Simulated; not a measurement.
Input:

Input:
```yaml
crystal:
  periodic: [false, false, false]
  atoms:
    - {symbol: C, position_ang: [-2.37130481, 0.24005937, -0.13574572]}
    - {symbol: C, position_ang: [-0.94002001, 0.37207793, 0.39622560]}
    - {symbol: C, position_ang: [0.11087895, -0.31149729, -0.48165021]}
    - {symbol: S, position_ang: [1.81930045, -0.15814887, 0.14644682]}
    - {symbol: H, position_ang: [-2.66405344, -0.81183204, -0.21758690]}
    - {symbol: H, position_ang: [-3.10164373, 0.73813505, 0.51175033]}
    - {symbol: H, position_ang: [-2.46062372, 0.67894364, -1.13488435]}
    - {symbol: H, position_ang: [-0.66952809, 1.42803663, 0.49390176]}
    - {symbol: H, position_ang: [-0.87125586, -0.05026678, 1.40352482]}
    - {symbol: H, position_ang: [0.03182523, 0.11439454, -1.49336930]}
    - {symbol: H, position_ang: [-0.17085234, -1.37086923, -0.57946342]}
basis:
  gaussian:
    orbitals: def2-TZVP
hamiltonian:
  xc: b3lyp
  dispersion: d3bj
total_charge: -1
phonons: {temperatures: {t_min: 298.15, t_max: 298.15, t_step: 100}}
```

Problem. Predict the final energy.

Solution. -516.83928 Eh (B3LYP-D3(BJ)/def2-TZVP). The basis has 172 functions. The run takes very roughly 6 core-minutes.
